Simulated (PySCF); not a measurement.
Compound: C6H14Ge.
Z-matrix (Å and degrees, PBE0-D3(BJ)/def2-SVP geometry), rows numbered from 1:
```
C 
C   1  1.5250
C   2  1.5252  1  112.25
Ge  2  1.9689  1  110.97  3   124.50
C   4  1.9808  2  120.11  1   160.51
C   5  1.5488  4   88.01  2  -133.04
C   6  1.5489  5  102.63  4    20.98
H   1  1.1029  2  111.35  3   -61.82
H   1  1.1014  2  112.10  3   177.72
H   1  1.1037  2  111.11  3    57.44
H   2  1.1047  1  108.79  3  -120.48
H   3  1.1015  2  112.13  1  -178.49
H   3  1.1037  2  111.19  1   -58.11
H   3  1.1030  2  111.23  1    61.17
H   4  1.5490  2  109.70  1   -64.55
H   5  1.0990  4  121.07  2   107.35
H   5  1.1021  4  110.08  2   -20.37
H   6  1.1024  5  109.41  4   -95.13
H   6  1.1041  5  114.44  4   145.53
H   7  1.1021  4  109.98  2    20.33
H   7  1.0989  4  121.14  2  -107.34
```

Linear response at PBE0/def2-SVPD (PySCF, frozen core in the response, non-relativistic). The PBE0/def2-SVPD calculation is non-relativistic and has no spin–orbit coupling, an omission that weighs most on germanium.

Static isotropic polarisability: 103.54 au (15.34 Å³), principal values 88.3, 97.6, 124.7 au.

Question: What is the polarisability at 1064 nm and at the sodium D line?

Answer: 104.45 au at 1064 nm (+0.9 %), 106.61 au at 589.3 nm (+3.0 %). The rise at 589.3 nm is 3.36 times that at 1064 nm; a pure ω² law gives 3.26. The lowest singlet lies at 186 nm, shorter than both wavelengths.

Question: What is the isotropic C6 coefficient between two such molecules, C6 = (3/π)∫α(iω)² dω?

Answer: 4215 au (Eh·bohr⁶) by a ten-point quadrature over imaginary frequencies, which is 2520 eV·Å⁶ or 243 J·nm⁶/mol.

Question: Which effective excitation energy ω̄ makes London's formula C6 = (3/4)α²ω̄ exact here?

Answer: ω̄ = 4·C6/(3α²) = 0.524 Eh = 14.3 eV. A one-pole form α(ω) = α/(1 − ω²/ω̄²) fitted to the 1064 nm value gives 12.5 eV.

Question: How anisotropic is the static polarisability, by Δα² = ½[(α1 − α2)² + (α2 − α3)² + (α3 − α1)²]?

Answer: Δα = 32.8 au, or 0.32 of the isotropic value.

Question: How many electrons N does the Slater–Kirkwood formula C6 = (3/4)·√N·α^(3/2) need to give this C6?

Answer: N = (4·C6/3)²/α³ = 28.5; the species has 82 electrons in all.

Question: What n − 1 at the D line would an ideal gas of it have at 273.15 K and 1 atm (2.6868 × 10¹⁹ cm⁻³), by n − 1 = 2π·N·α′?

Answer: 26.67 × 10⁻⁴, a formal value whether or not that pressure can be reached.

Question: What molar refraction at the D line follows from R = (4π/3)·N_A·α′, with α′ the polarisability volume?

Answer: α′ = 15.80 Å³ gives R = 39.85 cm³/mol, for isolated, non-vibrating species.

Question: What does −C6/R⁶ come to at R = 10 Å between centres?

Answer: -240 J/mol. This is the leading, orientation-averaged term; C8 and higher terms are left out.

One conformer stands for the species.

Run time: the TDDFT PBE0/def2-SVPD run behind this (21 atoms in its input) needed 62 s on one thread of Intel Xeon Platinum 8581C, with a peak memory of 1.3 GiB. The host was shared with other jobs, which can slow a run.
